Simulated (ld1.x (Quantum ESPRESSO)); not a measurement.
**Po, ultrasoft: configuration errors across variants**

```json
{
 "Element": "polonium",
 "Generator": "ld1.x (Quantum ESPRESSO) 7.5",
 "Type": "ultrasoft",
 "Functional": "PBEsol",
 "Relativity": "scalar-relativistic",
 "Frozen core": "[Xe] 4f14 5d10",
 "Valence charge": "6",
 "Reference configuration": "6s2 6p4",
 "Partial waves": "6s (bound): rcut 1.45, rcutus 1.80 bohr; 6s channel at -0.65 Ry: rcut 1.45, rcutus 1.80 bohr; 6p (bound): rcut 1.70, rcutus 2.05 bohr; 6p channel at -0.05 Ry: rcut 1.70, rcutus 2.05 bohr; 6d channel at 0.05 Ry: rcut 1.40, rcutus 1.70 bohr; 6d channel at 1.85 Ry: rcut 1.40, rcutus 1.70 bohr",
 "Local potential": "all-electron potential smoothed inside 1.55 bohr (lloc = -1)",
 "Core correction": "a·sin(br)/r model core inside 1.60 bohr",
 "Augmentation charge": "built from norm-conserving waves at rcut, not smoothed further"
}
```

All-electron excitation energies from the reference (eV): (1) 6s2 6p3 9.247; (2) 6s2 6p2 26.297; (3) 6s2 6p1 51.863; (4) 6s2 6p4.3 -1.392; (5) 6s2 6p3.5 3.702; (6) 6s1 6p5 11.492; (7) 6s1 6p4 21.438.

The overlap operator is not positive definite (basis up to 400 Ry) in “base”, “waves 6p (bound): rcut 1.70, rcutus 1.90 bohr; 6p channel at -0.05 Ry: rcut 1.70, rcutus 1.90 bohr”, “waves 6p (bound): rcut 1.70, rcutus 2.12 bohr; 6p channel at -0.05 Ry: rcut 1.70, rcutus 2.12 bohr”, “waves 6p (bound): rcut 1.70, rcutus 2.26 bohr; 6p channel at -0.05 Ry: rcut 1.70, rcutus 2.26 bohr”, “waves 6p (bound): rcut 1.70, rcutus 2.52 bohr; 6p channel at -0.05 Ry: rcut 1.70, rcutus 2.52 bohr”, “waves 6p (bound): rcut 1.70, rcutus 2.70 bohr; 6p channel at -0.05 Ry: rcut 1.70, rcutus 2.70 bohr”, “waves 6p (bound): rcut 1.70, rcutus 2.84 bohr; 6p channel at -0.05 Ry: rcut 1.70, rcutus 2.84 bohr”. Such files are unfit for use, however small their errors in these radial tests.

3 further variants failed, have other tests or too few solved ones, and are left out.

A true bound ghost makes a file unfit for plane-wave use even where its test errors are small: the radial tests pick states by their node count and pass the ghost by.

Errors AE − PS in meV (a dash: test not solved or not reliable):

```tsv
change	(1)	(2)	(3)	(4)	(5)	(6)	(7)	bound ghosts
base	-12	-66	-212	+0.3	-3.2	-28	-64	s, p (d not tested, overlap not positive)
waves 6p (bound): rcut 1.70, rcutus 1.90 bohr; 6p channel at -0.05 Ry: rcut 1.70, rcutus 1.90 bohr	-12	-66	-212	+0.3	-3.1	-28	-64	s, p (d not tested, overlap not positive)
waves 6p (bound): rcut 1.70, rcutus 2.12 bohr; 6p channel at -0.05 Ry: rcut 1.70, rcutus 2.12 bohr	-12	-66	-212	+0.3	-3.1	-28	-64	s, p (d not tested, overlap not positive)
waves 6p (bound): rcut 1.70, rcutus 2.26 bohr; 6p channel at -0.05 Ry: rcut 1.70, rcutus 2.26 bohr	-12	-66	-210	+0.3	-3.1	-27	-62	s (d not tested, overlap not positive)
waves 6p (bound): rcut 1.70, rcutus 2.52 bohr; 6p channel at -0.05 Ry: rcut 1.70, rcutus 2.52 bohr	-14	-69	-216	+0.3	–	–	–	s, p (d not tested, overlap not positive)
waves 6p (bound): rcut 1.70, rcutus 2.70 bohr; 6p channel at -0.05 Ry: rcut 1.70, rcutus 2.70 bohr	-12	-67	-214	+0.3	-3.2	-38	-75	s, p (d not tested, overlap not positive)
waves 6p (bound): rcut 1.70, rcutus 2.84 bohr; 6p channel at -0.05 Ry: rcut 1.70, rcutus 2.84 bohr	-12	-67	-214	+0.3	-3.2	-37	-74	s, p (d not tested, overlap not positive)
```

Give the same row for: waves 6p (bound): rcut 1.70, rcutus 3.10 bohr; 6p channel at -0.05 Ry: rcut 1.70, rcutus 3.10 bohr.

-12, -67, -214, +0.3, -3.1, -36, -74; bound ghosts: s, p (d not tested, overlap not positive). Its overlap operator is not positive definite in a basis up to 400 Ry (lowest eigenvalue d -0.10), so the file is unfit for use: the generalised eigenproblem breaks down once the basis is large enough, and its test numbers describe a broken file.

Run times: 8 timed runs behind this took 2.3 to 3.4 s of wall time each (median 2.6 s), on one thread (processor not recorded).
